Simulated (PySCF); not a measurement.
PySCF input file for Al(H)2(Cl)(HOMe) (CH₆AlClO), SMILES CO.[AlH2][Cl] (of its parts, which are bonded in the computed structure), neutral, multiplicity 1, PBE0-D3(BJ)/def2-SVP. Coordinates come from a PBE0-D3(BJ)/def2-SVP optimisation.

```python
import numpy as np
from pyscf import gto, scf, dft, df
from pyscf.hessian import thermo

mol = gto.M(
    atom='''
    Al    1.07504149    0.14682276    0.34890636
    H     1.07182010    0.55811543    1.88788964
    H     2.28272763    0.54169130   -0.61106591
    Cl    0.03637052   -1.69084555   -0.05819038
    C    -1.65112648    1.39344399   -0.09632035
    O    -0.26268558    1.37790831   -0.42934821
    H    -1.83245196    2.00826859    0.79764066
    H    -1.92522664    0.35042091    0.10363570
    H    -2.23435473    1.76614232   -0.94929569
    H     0.05189092    2.22710972   -0.76264264
    ''',
    basis='def2-SVP',
    charge=0,
    spin=0,
    max_memory=1600,
    verbose=3,
)
mf = dft.RKS(mol, xc='pbe0').density_fit(auxbasis='def2-universal-jkfit')
mf.disp = 'd3bj'
mf.grids.level = 3
mf.conv_tol = 1e-11
mf.max_cycle = 100
mf.kernel()

# [left out here: the lines that compute and print the analytic Hessian (its translational invariance restored by hand, since the grid's response is missing), thermochemistry and intensities]
```

Log of the run:

```
converged SCF energy = -818.938239115186

WARN: DFTD3 does not support analytical Hessian, using finite difference


WARN: Mole.unit (angstrom) is changed to Bohr

Mode                                 0                   1                   2
Irrep
Freq [cm^-1]                       63.5912             89.2973            143.7333
Reduced mass [au]                   2.8070              1.2892              2.9612
Force const [Dyne/A]                0.0067              0.0061              0.0360
Char temp [K]                      91.4936            128.4789            206.8003
Normal mode                   x     y     z       x     y     z       x     y     z
       0  Al                -0.06  0.01  0.03   -0.02 -0.01  0.01    0.02  0.02  0.04
       1   H                -0.25  0.08  0.01    0.01 -0.07  0.02   -0.10  0.05  0.04
       2   H                 0.03  0.01  0.14   -0.06  0.05 -0.02    0.09 -0.02  0.12
       3  Cl                 0.04 -0.03 -0.01    0.03 -0.03 -0.02   -0.04  0.07 -0.03
       4   C                 0.04  0.09  0.09   -0.02  0.10  0.00    0.05 -0.11  0.06
       5   O                -0.01 -0.03 -0.12   -0.02 -0.01  0.04    0.02 -0.07 -0.07
       6   H                 0.24 -0.00  0.19   -0.05  0.47 -0.26    0.09  0.04 -0.03
       7   H                -0.05  0.10  0.00   -0.01  0.18  0.43    0.15 -0.09  0.28
       8   H                -0.05  0.26  0.22   -0.02 -0.27 -0.16   -0.06 -0.31  0.05
       9   H                 0.03 -0.01 -0.04   -0.01 -0.16 -0.35   -0.05 -0.08 -0.17
Mode                                 3                   4                   5
Irrep
Freq [cm^-1]                      233.9825            330.8110            410.7087
Reduced mass [au]                   2.2177              1.5172              3.0287
Force const [Dyne/A]                0.0715              0.0978              0.3010
Char temp [K]                     336.6487            475.9633            590.9184
Normal mode                   x     y     z       x     y     z       x     y     z
       0  Al                -0.06  0.01 -0.03    0.05 -0.04  0.01    0.08 -0.05  0.04
       1   H                -0.18  0.05 -0.04    0.03  0.05 -0.01   -0.06  0.04  0.01
       2   H                 0.04 -0.08  0.06    0.07 -0.02  0.05    0.15 -0.22  0.08
       3  Cl                 0.00 -0.05  0.01    0.01  0.02 -0.00   -0.01 -0.02 -0.00
       4   C                 0.05 -0.05  0.02   -0.05  0.05 -0.01   -0.06  0.01  0.01
       5   O                 0.05  0.13 -0.02   -0.06 -0.04 -0.06   -0.06  0.13 -0.06
       6   H                -0.03  0.07 -0.08   -0.02  0.20 -0.10   -0.07 -0.06  0.05
       7   H                 0.25 -0.07  0.21   -0.07  0.09  0.18    0.03 -0.03 -0.04
       8   H                -0.04 -0.32 -0.03   -0.07 -0.08 -0.06   -0.14  0.01  0.07
       9   H                 0.01  0.26  0.28    0.06  0.21  0.68   -0.22  0.07 -0.35
Mode                                 6                   7                   8
Irrep
Freq [cm^-1]                      490.8516            513.7728            529.5052
Reduced mass [au]                   4.4310              1.2692              1.3080
Force const [Dyne/A]                0.6290              0.1974              0.2161
Char temp [K]                     706.2261            739.2046            761.8401
Normal mode                   x     y     z       x     y     z       x     y     z
       0  Al                -0.06 -0.10 -0.03   -0.01 -0.06 -0.01    0.04  0.01 -0.07
       1   H                -0.16  0.08 -0.08    0.03 -0.64  0.14   -0.61 -0.08 -0.03
       2   H                 0.05 -0.39 -0.00   -0.16  0.56  0.05    0.37  0.17  0.43
       3  Cl                 0.05  0.09  0.02    0.01  0.03  0.02   -0.01 -0.00  0.02
       4   C                -0.00 -0.01  0.00    0.01 -0.01 -0.00   -0.02  0.01  0.00
       5   O                 0.00  0.00  0.03   -0.01  0.04 -0.05   -0.00 -0.03  0.05
       6   H                -0.02 -0.02  0.00    0.02 -0.03  0.02   -0.03  0.02 -0.01
       7   H                -0.01 -0.01 -0.01    0.06 -0.02  0.00   -0.07  0.02 -0.01
       8   H                 0.01 -0.00 -0.01   -0.06 -0.03  0.04    0.04  0.04 -0.03
       9   H                -0.02 -0.04 -0.08   -0.00  0.04 -0.04   -0.02 -0.05 -0.02
Mode                                 9                  10                  11
Irrep
Freq [cm^-1]                      715.2065            787.8214           1067.8619
Reduced mass [au]                   1.1207              1.0749              2.6783
Force const [Dyne/A]                0.3377              0.3931              1.7995
Char temp [K]                    1029.0229           1133.4995           1536.4156
Normal mode                   x     y     z       x     y     z       x     y     z
       0  Al                 0.02 -0.05  0.01   -0.03 -0.03 -0.01    0.00 -0.00 -0.00
       1   H                -0.37  0.54 -0.14    0.54  0.41 -0.12   -0.03  0.03 -0.00
       2   H                -0.37  0.48 -0.27    0.27  0.36  0.51   -0.01  0.02 -0.03
       3  Cl                -0.01  0.01 -0.00   -0.00  0.00 -0.00    0.00  0.00 -0.00
       4   C                 0.03 -0.00 -0.01    0.00 -0.00  0.00   -0.18  0.02  0.03
       5   O                -0.00  0.02  0.01   -0.00  0.01  0.00    0.13 -0.00 -0.03
       6   H                -0.02 -0.03  0.00   -0.01 -0.01  0.01   -0.17 -0.07  0.10
       7   H                 0.04 -0.01 -0.01    0.01 -0.01 -0.00    0.12 -0.06  0.00
       8   H                -0.00 -0.02  0.00   -0.02 -0.01  0.01   -0.25 -0.07  0.04
       9   H                 0.02 -0.02 -0.03    0.02 -0.02 -0.07    0.42 -0.11 -0.04
Mode                                12                  13                  14
Irrep
Freq [cm^-1]                     1108.7978           1178.4874           1352.0250
Reduced mass [au]                   1.4616              1.2637              1.3300
Force const [Dyne/A]                1.0588              1.0340              1.4324
Char temp [K]                    1595.3132           1695.5810           1945.2630
Normal mode                   x     y     z       x     y     z       x     y     z
       0  Al                 0.01  0.01 -0.00   -0.00 -0.00  0.00    0.01  0.00  0.00
       1   H                -0.01 -0.03  0.00    0.01 -0.00 -0.00   -0.01 -0.01  0.00
       2   H                 0.05 -0.07  0.03   -0.00  0.01  0.00    0.03 -0.03 -0.00
       3  Cl                -0.00 -0.00  0.00    0.00  0.00  0.00   -0.00  0.00 -0.00
       4   C                 0.08  0.07 -0.04    0.02  0.03  0.11    0.01 -0.10  0.03
       5   O                -0.10 -0.02  0.02   -0.01 -0.01 -0.05   -0.06  0.06 -0.02
       6   H                -0.11 -0.20  0.12   -0.62  0.02  0.00    0.05  0.24 -0.20
       7   H                 0.51 -0.06 -0.10    0.03 -0.04 -0.28   -0.24 -0.04  0.04
       8   H                -0.23 -0.20  0.05    0.46 -0.14 -0.26    0.22  0.25  0.04
       9   H                 0.42 -0.21  0.02   -0.03  0.01 -0.01    0.65 -0.20 -0.02
Mode                                15                  16                  17
Irrep
Freq [cm^-1]                     1458.7456           1477.1930           1481.4055
Reduced mass [au]                   1.1042              1.0524              1.0456
Force const [Dyne/A]                1.3844              1.3531              1.3519
Char temp [K]                    2098.8102           2125.3518           2131.4127
Normal mode                   x     y     z       x     y     z       x     y     z
       0  Al                 0.00 -0.00  0.00   -0.00  0.00 -0.00   -0.00  0.00 -0.00
       1   H                -0.00  0.01  0.00    0.00 -0.00 -0.01   -0.00 -0.00 -0.01
       2   H                -0.01  0.01 -0.00   -0.00 -0.00  0.01   -0.00  0.00  0.00
       3  Cl                 0.00  0.00  0.00   -0.00 -0.00 -0.00    0.00  0.00  0.00
       4   C                -0.08 -0.01  0.01    0.03 -0.02 -0.04    0.03 -0.01  0.03
       5   O                -0.01 -0.01  0.01    0.01 -0.02 -0.01    0.02 -0.02  0.01
       6   H                 0.32  0.25 -0.08   -0.55 -0.06 -0.11   -0.14  0.48 -0.35
       7   H                 0.66 -0.22 -0.07    0.21  0.03  0.46    0.04 -0.11 -0.51
       8   H                 0.33  0.29 -0.13   -0.06  0.54  0.26   -0.42  0.03  0.33
       9   H                -0.12  0.02  0.01   -0.09  0.02  0.00   -0.10  0.03  0.02
Mode                                18                  19                  20
Irrep
Freq [cm^-1]                     1914.6309           1921.4691           3071.2223
Reduced mass [au]                   1.0563              1.0275              1.0320
Force const [Dyne/A]                2.2814              2.2350              5.7354
Char temp [K]                    2754.7276           2764.5662           4418.8050
Normal mode                   x     y     z       x     y     z       x     y     z
       0  Al                 0.01 -0.00 -0.04    0.02  0.01 -0.01   -0.00  0.00 -0.00
       1   H                 0.00  0.22  0.85    0.01 -0.10 -0.41    0.00 -0.00  0.00
       2   H                -0.32 -0.10  0.24   -0.68 -0.21  0.54    0.00 -0.00  0.00
       3  Cl                -0.00 -0.00 -0.00    0.00  0.00  0.00   -0.00  0.00  0.00
       4   C                 0.00 -0.00 -0.00   -0.00 -0.00  0.00    0.04 -0.01 -0.01
       5   O                -0.00  0.00 -0.00    0.00  0.00  0.00    0.00 -0.00  0.00
       6   H                -0.01  0.00 -0.00    0.00  0.00  0.00   -0.10  0.37  0.54
       7   H                -0.00  0.00 -0.00   -0.00 -0.00  0.00   -0.12 -0.43  0.08
       8   H                -0.00  0.00  0.00    0.00 -0.00 -0.00   -0.30  0.19 -0.44
       9   H                 0.00 -0.00 -0.01    0.01 -0.01 -0.00    0.00  0.00 -0.00
Mode                                21                  22                  23
Irrep
Freq [cm^-1]                     3181.7422           3209.0903           3874.1354
Reduced mass [au]                   1.1105              1.1084              1.0674
Force const [Dyne/A]                6.6237              6.7254              9.4392
Char temp [K]                    4577.8186           4617.1664           5574.0183
Normal mode                   x     y     z       x     y     z       x     y     z
       0  Al                -0.00  0.00  0.00    0.00 -0.00 -0.00   -0.00  0.00 -0.00
       1   H                 0.00 -0.00 -0.00   -0.00  0.00  0.00    0.00 -0.00  0.00
       2   H                -0.00  0.00 -0.00    0.00  0.00  0.00    0.00  0.00 -0.00
       3  Cl                -0.00  0.00 -0.00   -0.00  0.00  0.00    0.00 -0.00  0.00
       4   C                 0.02  0.02  0.09   -0.00  0.09 -0.02   -0.00  0.00  0.00
       5   O                -0.00 -0.00 -0.00   -0.00 -0.00  0.00    0.02  0.05 -0.02
       6   H                 0.10 -0.37 -0.53    0.03 -0.12 -0.18   -0.00  0.00  0.00
       7   H                -0.03 -0.13  0.04   -0.21 -0.79  0.15   -0.00 -0.01  0.00
       8   H                -0.34  0.23 -0.52    0.20 -0.13  0.31   -0.00 -0.00  0.00
       9   H                -0.00 -0.00 -0.00   -0.00  0.01 -0.00   -0.31 -0.85  0.34
temperature 298.1500 [K]
pressure 101325.00 [Pa]
Rotational constants [GHz] 6.23814 2.62836 1.98905
Symmetry number 1
Zero-point energy (ZPE) 0.06973 [Eh]   183065.059 [J/mol]
                           tot       elec      trans        rot        vib
Entropy [J/mol/K]       350.388      0.000    165.734    111.675     72.978
Cv [J/mol/K]             96.234      0.000     12.472     12.472     71.291
Cp [J/mol/K]            104.549      0.000     20.786     12.472     71.291
Internal energy [J/mol]                      3718.434   3718.434 194466.709
Internal energy [Eh]   -818.86134  -818.93824
Enthalpy [J/mol]                             6197.391   3718.434 194466.709
Enthalpy [Eh]          -818.86039
Gibbs free energy [J/mol]                  -43216.319 -29577.613 172708.284
Gibbs free energy [Eh] -818.90018
static polarisability / bohr^3: [[49.832  2.144 -0.34 ]
 [ 2.148 50.002  1.264]
 [-0.341  1.266 43.876]]
largest difference of analytic and finite-field dipole derivatives / e: 0.0013626670437307808
mode   freq/cm-1   IR/(km/mol)   Raman/(A^4/amu)   depolarisation
   1       63.59         2.274             0.824            0.740
   2       89.30        14.378             0.428            0.746
   3      143.73         3.578             0.549            0.743
   4      233.98         5.954             1.066            0.745
   5      330.81        91.945             1.738            0.715
   6      410.71        16.378             1.375            0.339
   7      490.85        35.660             7.761            0.301
   8      513.77        16.407            10.481            0.744
   9      529.51       101.373             6.822            0.726
  10      715.21       405.404             9.034            0.750
  11      787.82       305.151            12.853            0.749
  12     1067.86        25.908            10.182            0.328
  13     1108.80       116.914             1.718            0.749
  14     1178.49         0.905             2.258            0.697
  15     1352.03        43.363             1.173            0.729
  16     1458.75         0.554            10.256            0.677
  17     1477.19         8.122            13.216            0.728
  18     1481.41         8.076            14.044            0.721
  19     1914.63       290.444            52.498            0.407
  20     1921.47       153.651           192.398            0.082
  21     3071.22        28.107           122.467            0.033
  22     3181.74         8.911            65.564            0.713
  23     3209.09         0.270            31.438            0.737
  24     3874.14       139.490            62.960            0.212
max |gradient| / (hartree/bohr): 4.295621466016768e-05
APT charges: [ 1.4429e+00 -4.1340e-01 -4.1810e-01 -6.2600e-01  3.9090e-01 -7.7240e-01
 -1.4000e-03  8.2600e-02  2.0000e-03  3.1300e-01]
```

The calculation finished and met its thresholds.
